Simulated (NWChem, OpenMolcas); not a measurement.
# How basis sets differ on CH2NOSn (SMILES O=C=[N][SnH2])

CH2NOSn has 6 atoms, charge 0, and is taken as a doublet. SMILES: `O=C=[N][SnH2]`. The shape is that of a PBE0-D4/def2-TZVP optimisation.

```xyz
6

O     1.5703   -2.1298    1.2274
C     1.0694   -1.2013    0.7247
N     0.6086   -0.2173    0.2157
Sn   -1.0685    0.5264   -0.6496
H    -0.4746    1.2991   -2.0671
H    -1.6631    1.6590    0.5026
```

Each level gives the dipole moment (D). The values are calculated.

| level | kind | program | value (D) | CPU time |
| --- | --- | --- | --- | --- |
| ROHF/ANO-R0 (sfX2C) | Hartree–Fock | OpenMolcas | 2.17 | – |
| UHF/STO-3G | Hartree–Fock | OpenMolcas | 4.05 | – |
| UHF/3-21G | Hartree–Fock | OpenMolcas | 4.16 | – |
| UHF/def2-SVP (core potential) | Hartree–Fock | NWChem | 3.97 | 24 s |
| ROHF/ANO-R1 (sfX2C, RICD fitting) | Hartree–Fock | OpenMolcas | 3.99 | – |

All-electron rows without a relativistic Hamiltonian named are non-relativistic, while core potentials hold scalar relativity, so basis and relativity change together. The values span 2.17 to 4.16 D. Magnitudes only. Sets without polarisation functions give poor dipoles. Times are those of the runs behind each value, whatever else they computed, on shared processors of several kinds: orders of magnitude only.

Hardware used for the timed runs behind this: one thread of various AMD EPYC and Intel Xeon processors. The hosts were shared with other jobs.
